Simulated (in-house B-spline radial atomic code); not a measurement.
Checks on a self-consistent run for Md9+, [Xe] 4f14 (5d3/2)3 (5d5/2)6 5f7 6s2 6p6. Method: Dirac-Hartree-Fock, average of the jj configuration, Fermi nucleus of rms radius 5.89206 fm. Calculated with a B-spline radial code for spherical atoms.

```csv
orbital,q,ε (Eh),<1/r>,<r²>,small-component weight
1s1/2,2,-5396.31359,146.357,0.000198894,0.15893
2s1/2,2,-1058.23542,37.8727,0.00288011,0.03822
2p1/2,2,-1023.29697,37.8879,0.00194,0.038461
2p3/2,4,-796.80237,25.4023,0.00309219,0.03113
3s1/2,2,-282.96160,13.6093,0.0187108,0.013305
3p1/2,2,-266.93571,13.5233,0.0166492,0.013282
3p3/2,4,-213.01735,10.2174,0.0226325,0.011138
3d3/2,4,-188.33032,10.0983,0.0168271,0.01099
3d5/2,6,-178.14003,9.50278,0.0183871,0.010487
4s1/2,2,-82.20707,5.82602,0.0850781,0.0049843
4p1/2,2,-74.70142,5.71774,0.0839127,0.0048864
4p3/2,4,-59.83073,4.61822,0.108507,0.0041147
4d3/2,4,-48.04858,4.43309,0.105749,0.0038713
4d5/2,6,-45.43433,4.22863,0.112954,0.0036931
4f5/2,6,-29.93735,3.98092,0.101634,0.003325
4f7/2,8,-29.21939,3.9021,0.105117,0.0032468
5s1/2,2,-24.21907,2.63917,0.345557,0.0017236
5p1/2,2,-20.92162,2.53462,0.36621,0.0016299
5p3/2,4,-17.07348,2.12606,0.467565,0.0013476
5d3/2,3,-12.20914,1.92478,0.550497,0.0011454
5d5/2,6,-11.60918,1.84055,0.588581,0.0010745
5f5/2,3,-6.12155,1.48007,0.872772,0.00073199
5f7/2,4,-6.07929,1.45918,0.893057,0.00071725
6s1/2,2,-7.91675,1.20897,1.41868,0.00052088
6p1/2,2,-6.67160,1.12922,1.60256,0.00046785
6p3/2,4,-5.72996,0.969129,2.03221,0.00037745
```

Electron-electron repulsion V_ee = 12058.0401 hartree.

(1) What total energy follows from the eigenvalues?

(2) Does the Dirac virial theorem hold?

(3) What diamagnetic shielding (Lamb formula) and susceptibility (Langevin formula) do the radii give?

Answers

(1) The eigenvalues count the repulsion twice, so E = Σqε - V_ee = -23707.883 - 12058.040 = -35765.923 hartree; the run printed -35765.923.

(2) For a point nucleus E = -2c²Σq·w, with w the small-component weight. Here Σq·w = 0.95065 and c = 137.0360, so the ratio E/(-2c²Σq·w) is 1.001727; the finite nucleus accounts for the departure from 1.

(3) σ = (α²/3)Σq<1/r> = 932.654/(3·137.036²) = 16555 ppm, and χ = -0.79199×10⁻⁶·Σq<r²> = -25.76×10⁻⁶ cm³/mol with Σq<r²> = 32.523 bohr². Both are non-relativistic formulas without the paramagnetism of open shells; for so heavy an element the full relativistic shielding is larger by tens of per cent and can be twice as large.

The calculation behind this took 1.6 s of wall time on one thread (processor not recorded).
